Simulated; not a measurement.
Reactions of C₂HClFIn (`C#[C][In]([F])[Cl]`).

Computed with an electronic-structure code on PBE0-D4/def2-TZVP structures; ΔE is electronic, products minus reactants. CBS: MP2 limit from def2 TZ/QZ plus the TZ coupled-cluster correction, frozen cores. This one scheme is used for every species, atoms too. DFT in def2-TZVPP. B3LYP here is the variant with VWN-RPA as its local correlation; programs differ in this. Open shells (•) are unrestricted, without spin–orbit coupling. Spin–orbit coupling would lower the free atoms: a little for C, Cl, F; strongly for In. def2 core potentials past Kr. For Ga, In outer-core shells are correlated without core-valence functions, so the limit isn't a true one: a few kJ/mol of doubt a bond, and 10 to 20 or more in all where bonds break to atoms. Scalar relativity is left out up to krypton. Each species was taken in one conformer, which may not be the lowest.

| reaction | B97M-V (kcal/mol) | CCSD/CBS(def2) (kcal/mol) | B3LYP-D4 (kcal/mol) |
| --- | --- | --- | --- |
| `C#[C][In]([F])[Cl]` + `O=C/C=C\O` → `[F][In-]1([Cl])[O]C=CC=[O+]1` + `C#C` | -27.1 | -27.8 | -25.6 |
| `C#[C][In]([F])[Cl]` + `[SiH3][N]([SiH3])[GaH2]` → `[F][In]([Cl])[N]([SiH3])[SiH3]` + `C#[C][GaH2]` | 5.5 | 4.8 | 6.0 |
| `C#[C][In]([F])[Cl]` + HCl → `[F][In]([Cl])[Cl]` + `C#C` | -20.5 | -18.7 | -19.8 |
| `C#[C][In]([F])[Cl]` + HCl → `C#[C][In]([Cl])[Cl]` + H–F | -12.2 | -14.5 | -13.1 |
| `C#[C][In]([F])[Cl]` → 2 C• + Cl• + F• + H• + In• | 535.7 | 523.3 | 524.9 |
| `C#[C][In]([F])[Cl]` + H₂ → `C#[C][InH][Cl]` + H–F | 7.3 | 6.3 | 7.6 |
| `C#[C][In]([F])[Cl]` + H–F → `C#[C][In]([F])[F]` + HCl | 12.8 | 14.8 | 13.4 |
| `C#[C][In]([F])[Cl]` + `[SiH3]N[SiH3]` → `[F][In]([Cl])[N]([SiH3])[SiH3]` + `C#C` | 1.3 | -0.8 | 0.4 |
| `C#[C][In]([F])[Cl]` + `O[SiH3]` → `[F][In]([Cl])[O][SiH3]` + `C#C` | -2.6 | -2.4 | -2.3 |
| `C#[C][In]([F])[Cl]` + H–F → `C#CF` + `[F][InH][Cl]` | 30.4 | 39.1 | 32.4 |

(1) Give the CCSD(T)/CBS values in the same order. (An estimate is asked.)

Largest T1 diagnostic: 0.018, for `O=C/C=C\O`.

## Answers

(1) The calculation gave: -27.2, 4.7, -18.2, -14.4, 537.5, 7.2, 14.7, -1.6, -2.4, 39.6 kcal/mol.

Wall times of runs on species here (2 to 12 atoms): PBE0-D4/def2-TZVPP single point (19 runs), 0.05 to 6.5 s each on 2 to 4 threads, plus one NVIDIA H100 GPU for 2 of the runs; PBE0-D4/def2-TZVP vibrational analysis (19 runs), 0.15 s to 2.8 min each on 2 to 4 threads, plus one NVIDIA H100 GPU for 2 of the runs. They ran on various AMD EPYC, Arm Neoverse and Intel Xeon processors (where recorded). Some hosts and some GPUs were shared, so the times are rough. The program was a development build.
